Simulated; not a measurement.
Task: These are the eigenvalues of the occupied orbitals of an atom or ion with whole-number occupations (Ry). All-electron calculation, scalar-relativistic Kohn-Sham, PBE, spin-polarised, spherical densities, point nucleus. Program: a radial shooting solver on a logarithmic mesh with Libxc functionals.

1s up: -7255.001
1s down: -7254.997
2s up: -1324.604
2s down: -1324.599
2p up: -1123.304
2p down: -1123.298
3s up: -328.2880
3s down: -328.2135
3p up: -271.3956
3p down: -271.3180
3d up: -217.0165
3d down: -216.9563
4s up: -81.38075
4s down: -81.26394
4p up: -62.68950
4p down: -62.57853
4d up: -42.23072
4d down: -42.12199
4f up: -19.99991
4f down: -19.88377
5s up: -18.03600
5s down: -17.99053
5p up: -12.46533
5p down: -12.43028
5d up: -6.27395
5d down: -6.23734
6s up: -4.01817
6s down: -3.90621
6p up: -2.74616
6p down: -2.62248

Which element is it, and in what charge state? The configuration may be excited. Open shells, if any, are filled with parallel spins first.

Result: Z = 86, radon, charge +3: Rn3+ in [Xe] 4f13 5d10 6s2 6p4. The list shows which subshells hold electrons but not how many an open one holds; the 1s level, -3627.5 hartree, gives Z - s = 85.2 by -(Z - s)^2/2, which with screening and relativity narrows Z to a few neighbours, and the depths of the outer levels then fix element, charge and occupations together.

The run behind this needed 0.57 s of wall time on one thread (processor not recorded).
